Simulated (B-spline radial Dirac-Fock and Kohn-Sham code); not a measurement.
Calculated with a radial atomic solver, using ΔSCF Dirac-Fock with Breit, self-energy and vacuum polarisation, finite nucleus, configuration average. Free neutral atoms.

Question: Order these X-ray lines by photon energy, lowest first.
A. Ta Mβ
B. Bk Mα1
C. Sb Lα1
D. Au Mζ2
E. Tc Lα1
F. Th Mζ1

Answer: D (1643.6 eV), A (1768.7 eV), F (2360.7 eV), E (2425.4 eV), C (3605.5 eV), B (3631.7 eV).
